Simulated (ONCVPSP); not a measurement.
**What one change does to a pseudopotential (Pa (Z = 91), ONCV)**

| Property | Result |
| --- | --- |
| Element | Pa |
| Generator | ONCVPSP 4.0.1 |
| Type | optimised norm-conserving Vanderbilt (ONCV) |
| Functional | PBE |
| Relativity | scalar-relativistic |
| Frozen core | [Xe] 4f14 5d10 |
| Valence charge | 13 |
| Reference configuration | 5f2 6s2 6p6 6d1 (charge +2) |
| Partial waves | 6s: rc 2.40 bohr, ncon 4, nbas 7, qcut 4.4 1/bohr, 2 projectors, debl 1 Ha; 6p: rc 2.30 bohr, ncon 4, nbas 8, qcut 6.3 1/bohr, 2 projectors, debl 2 Ha; 6d: rc 4.00 bohr, ncon 4, nbas 8, qcut 3.8 1/bohr, 2 projectors, debl 0.6 Ha; 5f: rc 1.95 bohr, ncon 4, nbas 9, qcut 8.5 1/bohr, 2 projectors, debl 3.3 Ha |
| Local potential | polynomial inside 1.70 bohr (lpopt 5, dvloc0 0 Ha) |
| Core correction | Teter function, fcfact 2.25, rcfact 1.5 |

In the s channel the program set the typed energies aside and used -2.151, 0.050 Ha.

Change: core correction Teter function, fcfact 2.25, rcfact 1.7.

Cutoffs: the cutoffs (Ha) at which the residual kinetic energy of the hardest occupied pseudo-wave falls to 1 and 0.1 mHa per electron; they do not see the model core or the augmentation charge, which bear on the density cutoff. Errors are all-electron minus pseudo energies relative to the spin-unpolarised reference configuration.

Question: What does the change do?

Answer: The potential gets neither clearly harder nor softer (29 Ha and 32 Ha → 29 Ha and 32 Ha); of the 4 tests that both files solve, the error grows in 2 and shrinks in 2 by more than 15 % and 0.3 meV (median size 5.7 → 10.3 meV); neither file shows a bound ghost. A model core, the more so a compact one, raises the density cutoff, which this test does not measure.

| quantity | base | changed |
| --- | --- | --- |
| cutoff, loose | 29 Ha | 29 Ha |
| cutoff, tight | 32 Ha | 32 Ha |
| bound ghosts | none | none |
| GHOST(+) flags under 300 eV | s at 23.5 eV, p at 125.8 eV | s at 23.5 eV, p at 125.8 eV |
| error for 5f2 6s2 6p6 6d1 7s2, meV [ΔE -18.41 eV] | +6.0 | -17 |
| error for 5f2 6s2 6p6 6d1 7s1, meV [ΔE -11.82 eV] | +5.4 | -4.0 |
| error for 5f2 6s2 6p6 6d0, meV [ΔE 17.89 eV] | -10 | -34 |
| error for 5f2 6s2 6p6 6d1 7p1, meV [ΔE -7.95 eV] | +4.1 | +2.6 |
| s: phases at 2.44 bohr within 0.05 rad from the reference energy up to (Ha; the scan ends near 5) | 0.8 | 0.8 |
| p: phases at 2.33 bohr within 0.05 rad from the reference energy up to (Ha; the scan ends near 5) | 4.3 | 4.3 |
| d: phases at 4.06 bohr within 0.05 rad from the reference energy up to (Ha; the scan ends near 5) | 2.0 | 2.0 |
| f: phases at 1.98 bohr within 0.05 rad from the reference energy up to (Ha; the scan ends near 5) | to the end of the scan | to the end of the scan |
| rms error of d²Exc/dni dnj with the model core, mHa | 2.67 | 2.40 |

Time and hardware: of two timed runs behind this, the shorter took 10 s of wall time and the longer 11 s, on one thread (processor not recorded).
